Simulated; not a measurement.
Reactions of C₂H₅ClO₂Si (`O[SiH2]C(O)=CCl`).

Calculated with an electronic-structure code (gas phase, PBE0-D4/def2-TZVP geometries, no zero-point term in ΔE). CBS: MP2 limit from def2 TZ/QZ plus the TZ coupled-cluster correction, frozen cores. This one scheme is used for every species, atoms too. Double bonds are as drawn, so ΔE can hold a change between cis and trans. Functionals use def2-TZVPP. Open shells (•) are unrestricted, without spin–orbit coupling. Spin–orbit coupling would lower the free atoms: a little for C, Cl, O, Si. For Ga, Ge outer-core shells are correlated without core-valence functions, so the limit isn't a true one: a few kJ/mol of doubt a bond, and 10 to 20 or more in all where bonds break to atoms. Scalar relativity is left out up to krypton. Each species was taken in one conformer, which may not be the lowest.

```json
{"reaction": "`O[SiH2]/C(O)=C\\Cl` → 2 C• + Cl• + 5 H• + 2 O• + Si•", "r2SCAN-D4 (kJ/mol)": "4179", "MP2/CBS(def2) (kJ/mol)": "4282"}
{"reaction": "`O[SiH2]/C(O)=C\\Cl` → `O=CC[SiH](O)Cl`", "r2SCAN-D4 (kJ/mol)": "-219", "MP2/CBS(def2) (kJ/mol)": "-223"}
{"reaction": "`O[SiH2]/C(O)=C\\Cl` → `OC(O)=CCl` + `[SiH2]`", "r2SCAN-D4 (kJ/mol)": "375", "MP2/CBS(def2) (kJ/mol)": "393"}
{"reaction": "`O[SiH2]/C(O)=C\\Cl` + H₂S → `O[SiH2]/C(O)=C/S` + HCl", "r2SCAN-D4 (kJ/mol)": "-31", "MP2/CBS(def2) (kJ/mol)": "-36"}
{"reaction": "`O[SiH2]/C(O)=C\\Cl` + `[NH2][GaH][OH]` → `[NH2][GaH][O][SiH2]O` + `O/C=C\\Cl`", "r2SCAN-D4 (kJ/mol)": "-144", "MP2/CBS(def2) (kJ/mol)": "-145"}
{"reaction": "`O[SiH2]/C(O)=C\\Cl` + H₂ → `O/C([SiH3])=C\\Cl` + H₂O", "r2SCAN-D4 (kJ/mol)": "62", "MP2/CBS(def2) (kJ/mol)": "61"}
{"reaction": "`O[SiH2]/C(O)=C\\Cl` + `[SH][GeH3]` → `O[SiH2][S][GeH3]` + `O/C=C\\Cl`", "r2SCAN-D4 (kJ/mol)": "-84", "MP2/CBS(def2) (kJ/mol)": "-89"}
```

Q: Give the CCSD(T)/CBS values in the same order. (An estimate is asked.)

A: The calculation gave: 4168, -217, 367, -32, -144, 56, -83 kJ/mol.

Largest T1 diagnostic: 0.014, for `[SiH2]`.

Wall-clock times of runs on species here (2 to 12 atoms): PBE0-D4/def2-TZVPP single point (15 runs), 0.05 to 5.5 s each on 2 to 4 threads, plus one NVIDIA H100 GPU for one of the runs; CCSD(T)/def2-TZVPP single point (15 runs), 0.1 s to 5.8 min each on 2 to 4 threads, plus one NVIDIA H100 GPU for one of the runs. They ran on various AMD EPYC and Arm Neoverse processors (where recorded). Some hosts and some GPUs were shared, so the times are rough. The program was a development build.
